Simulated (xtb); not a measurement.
xtb input:

```bash
xtb mol.xyz --gfn 1 --sp --chrg -1 --uhf 0
```
mol.xyz:
```
5

C     -0.00000000    -0.00000000    -2.03845764
C     -0.00000000    -0.00000000    -0.79131676
C      0.00000000     0.00000000     0.56764548
C      0.00000000     0.00000000     1.78765060
H      0.00000000     0.00000000     2.84686993
```

Task: Which total energy does the run end on?

Result: -9.00508 Eh (GFN1-xTB).

It need not be the lowest isomer of its formula. Whether it binds its extra electron was not tested at this geometry.
